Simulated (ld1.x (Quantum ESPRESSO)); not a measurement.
U (Z = 92), TM: configuration errors across variants

* Element: uranium (U)
* Generator: ld1.x (Quantum ESPRESSO) 7.5
* Type: norm-conserving Troullier–Martins (Kleinman–Bylander form)
* Functional: PBE
* Relativity: fully relativistic
* Frozen core: [Xe] 4f14 5d10
* Valence charge: 14
* Reference configuration: 5f3 6s2 6p6 6d1 7s1 7p0 (charge +1)
* Partial waves: 6s (bound): rc 1.90 bohr; 6p (bound): rc 2.90 bohr; 6d (bound): rc 2.30 bohr; 5f (bound): rc 1.75 bohr
* Local potential: all-electron potential smoothed inside 2.20 bohr (lloc = -1)
* Core correction: none

Open shells are filled in proportion to 2j + 1 (rel_dist='average').

Occupied shells without a wave of their own: 7s. They enter only through the test configuration that unscreens the potential.

All-electron excitation energies from the reference (eV): (1) 5f3 6s2 6p6 6d1 7s2 7p0 -6.715; (2) 5f3 6s2 6p6 6d1 7s0 7p0 12.048; (3) 5f3 6s2 6p6 6d0 7s0 7p0 30.160; (4) 5f3 6s2 6p6 6d1 7s0 7p1 3.907; (5) 5f2 6s2 6p6 6d0 7s0 7p0 62.550; (6) 5f3 6s2 6p6 6d2 7s1 7p0 -4.747; (7) 5f3 6s2 6p5 6d1 7s2 7p0 21.660.

Errors AE − PS in meV (a dash: test not solved or not reliable):

| change | (1) | (2) | (3) | (4) | (5) | (6) | (7) | bound ghosts |
| --- | --- | --- | --- | --- | --- | --- | --- | --- |
| base | +13 | -25 | -35 | +107 | +110 | -1.8 | +9.3 | not determined |
| wave 5f (bound): rc 1.75 bohr becomes 5f (bound): rc 1.12 bohr | +13 | -25 | -36 | +106 | +99 | -2.0 | +8.1 | not determined |
| wave 5f (bound): rc 1.75 bohr becomes 5f (bound): rc 1.56 bohr | +13 | -25 | -36 | +107 | +103 | -1.9 | +8.9 | not determined |
| wave 5f (bound): rc 1.75 bohr becomes 5f (bound): rc 1.72 bohr | +13 | -25 | -35 | +107 | +110 | -1.8 | +9.3 | not determined |
| wave 5f (bound): rc 1.75 bohr becomes 5f (bound): rc 1.92 bohr | +13 | -25 | -35 | +107 | +123 | -1.6 | +9.7 | not determined |
| wave 5f (bound): rc 1.75 bohr becomes 5f (bound): rc 2.02 bohr | +13 | -25 | -34 | +107 | +133 | -1.4 | +9.7 | not determined |
| wave 5f (bound): rc 1.75 bohr becomes 5f (bound): rc 2.20 bohr | +13 | -25 | -33 | +107 | +151 | -1.1 | +9.1 | not determined |
| wave 5f (bound): rc 1.75 bohr becomes 5f (bound): rc 2.44 bohr | +13 | -25 | -32 | +107 | +198 | -0.5 | +5.9 | not determined |
| wave 5f (bound): rc 1.75 bohr becomes 5f (bound): rc 2.58 bohr | +13 | -25 | -32 | +107 | +224 | -0.3 | +3.5 | not determined |

Give the same row for: wave 5f (bound): rc 1.75 bohr becomes 5f (bound): rc 1.32 bohr.

+13, -25, -36, +106, +98, -2.0, +8.3; bound ghosts: not determined.

Run times: 10 timed runs behind this took 2.7 to 2.8 s of wall time each (median 2.8 s), on one thread (processor not recorded).
